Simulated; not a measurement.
Abridged output of a molecular run:

```
Functional definition: HF
1588 factors; integrals over basis functions are off by at most 1.0e-3 eV
mean field evaluation 1: about -26138.3102 eV, gradient 4.1e1 eV
mean field evaluation 2: about -26138.5596 eV, gradient 4.1e1 eV
mean field evaluation 4: about -26142.6951 eV, gradient 3.9e0 eV
mean field evaluation 8: about -26142.8004 eV, gradient 3.2e-1 eV
mean field evaluation 16: about -26142.8010 eV, gradient 2.1e-6 eV
mean field -26142.80098634 eV, -960.7302160210 hartree, gradient 2.1e-6 eV, S^2 0.000000; 0 other end points of the search recorded, 0 dependent functions left out
17 core orbitals not correlated: weight in the atoms' cores, before any rotation towards them, 1.000 or more for the frozen orbitals, at most 0.000 for the correlated occupied ones
reference -26142.80098634 eV, -960.7302160210 hartree; 14, 14 occupied and 241, 241 virtual orbitals, 1588 factors
second order -20.11281014 eV of doubles, -0.00000000 eV of singles
cycle   1  -20.87343489 eV  change   -7.6e-1 eV  update   1.1e-1
cycle   2  -21.42880603 eV  change   -5.6e-1 eV  update   3.5e-2
cycle   3  -21.55446967 eV  change   -1.3e-1 eV  update   1.9e-2
cycle   4  -21.54496364 eV  change    9.5e-3 eV  update   4.9e-3
cycle   5  -21.54126261 eV  change    3.7e-3 eV  update   2.1e-3
cycle   6  -21.54168414 eV  change   -4.2e-4 eV  update   6.7e-4
cycle   7  -21.54141926 eV  change    2.6e-4 eV  update   2.6e-4
cycle   8  -21.54134010 eV  change    7.9e-5 eV  update   8.5e-5
cycle   9  -21.54138777 eV  change   -4.8e-5 eV  update   3.6e-5
cycle  10  -21.54139937 eV  change   -1.2e-5 eV  update   1.2e-5
perturbative correction -0.82026876 eV, -0.0301443211 hartree
Total energy: -26165.16265448 eV, -961.5519921677 hartree
```

Its atoms:

Cartesian coordinates in Å:
```
F 3.444 0.827 0.133
Al 1.823 0.519 0.103
Si 0.046 -0.475 1.463
C -0.922 -0.576 -0.180
Si -0.122 0.679 -1.376
H 0.099 -1.769 2.201
H -0.596 0.530 2.363
H -0.770 -1.578 -0.596
H -1.997 -0.425 -0.055
H -0.809 1.999 -1.251
H -0.196 0.267 -2.806
```

Question: Which basis set was used?
A. cc-pV(Q+d)Z
B. def2-SVP
C. def2-TZVPP
D. def2-SVPD

Answer: C. It gives 272 functions.

Question: Write the keys of the input that set method, charge and spin (a neutral closed shell needs none for the last two).

Answer: 
```yaml
correlation: {method: ccsd_t}
```

Wall time of a run on this molecule (11 atoms): CCSD(T)/def2-TZVPP single point, 2.9 min. It ran on 4 threads of Arm Neoverse V1. The host was shared with other jobs. The program was a development build.
